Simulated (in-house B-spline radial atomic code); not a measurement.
Atomic self-consistent-field run: Fr VI (Fr5+). Computed with a radial B-spline atomic code at the basis-set limit: scalar-relativistic (X2C) LDA VWN5, spin-polarised, spherical fractional occupations, Fermi nucleus of rms radius 5.6951 fm.

Command:
```bash
python run_scf.py task.json out
```
Settings (nuclear radius in fm, mass in u):
```
Z                87
configuration    [Xe] 4f14 5d10 6s2 6p2
hamiltonian      x2c
method           lda,vwn
spin_polarised   True
nucleus          fermi
rms_radius       5.6951
atomic_mass      223.01973
speed_of_light   137.035999084
```

Output (hartree, bohr):
```
 radial grid: 70 intervals, B-splines of order 8, outer radius 33.6842 bohr

 iter        energy (Eh)    residual
    1      -24239.836257    1.13e+00
    2      -24244.285726    2.74e-01
    3      -24245.561976    6.04e-02
    4      -24245.636843    1.77e-02
    5      -24245.643456    7.74e-03
    6      -24245.644707    9.50e-04
    7      -24245.644718    2.15e-04
    8      -24245.644719    8.82e-06
    9      -24245.644719    5.66e-07

 total energy                    -24245.64472
 kinetic                           28892.7217
 electron-nucleus                 -61774.8760
 Hartree                            9059.4433
 exchange-correlation               -422.9337

 orbital      occ     eigenvalue          <r>       <r^2>       <1/r>       r_max
 1s up      1.000     -3707.0068    0.0139079 0.000276827     126.484    0.007916
 1s down    1.000     -3707.0039    0.0139079 0.000276827     126.484    0.007916
 2s up      1.000      -679.6864    0.0613032  0.00452215     30.0354     0.05237
 2s down    1.000      -679.6849    0.0613032  0.00452215     30.0354     0.05237
 2p up      3.000      -579.0915    0.0564392  0.00391764     22.9894     0.04348
 2p down    3.000      -579.0893    0.0564392  0.00391764     22.9894     0.04348
 3s up      1.000      -169.1982     0.159987   0.0294399     10.6801      0.1486
 3s down    1.000      -169.1964     0.159987   0.0294399       10.68      0.1486
 3p up      3.000      -140.6782     0.162501   0.0307486     8.83945      0.1493
 3p down    3.000      -140.6762     0.162501   0.0307486     8.83944      0.1493
 3d up      5.000      -112.0189     0.148361   0.0257518     8.07656       0.122
 3d down    5.000      -112.0171     0.148361   0.0257517     8.07656       0.122
 4s up      1.000       -42.4198     0.350441    0.138796     4.48061      0.3324
 4s down    1.000       -42.4170     0.350436    0.138791     4.48064      0.3324
 4p up      3.000       -33.0137     0.374045    0.159106     3.81222      0.3514
 4p down    3.000       -33.0106     0.374034    0.159095     3.81231      0.3514
 4d up      5.000       -22.3375     0.391696    0.176885     3.38935      0.3567
 4d down    5.000       -22.3342     0.391673    0.176863     3.38952      0.3567
 5s up      1.000       -10.0951     0.749804    0.629103     1.91202      0.7045
 5s down    1.000       -10.0877      0.74966    0.628778     1.91222      0.7045
 5p up      3.000        -7.2806     0.843654    0.799995     1.61181      0.7801
 5p down    3.000        -7.2721     0.842938    0.798369     1.61284      0.7801
 4f up      7.000       -10.9655     0.397345    0.186521     3.01827       0.314
 4f down    7.000       -10.9620     0.397298     0.18647     3.01854       0.314
 5d up      5.000        -4.0757      1.02586      1.1981     1.28417      0.9068
 5d down    5.000        -4.0599      1.02156     1.18702     1.28901       0.906
 6s up      1.000        -2.8923      1.65734     3.05077    0.800132       1.541
 6s down    1.000        -2.8352      1.64957     3.02573    0.806315       1.532
 6p up      2.000        -2.1908      1.94253     4.19307     0.66433       1.801
```

Time taken, with all properties: 0.35 s on 1 thread of Intel(R) Xeon(R) 6975P-C, on a shared host.

One-electron X2C: radii and densities carry no picture-change correction, so inner-shell <1/r> comes out high (for 1s by about 2 % at Z = 33, 5 % at 54, 10 % at 75, 30 % at 118) and <r> low.
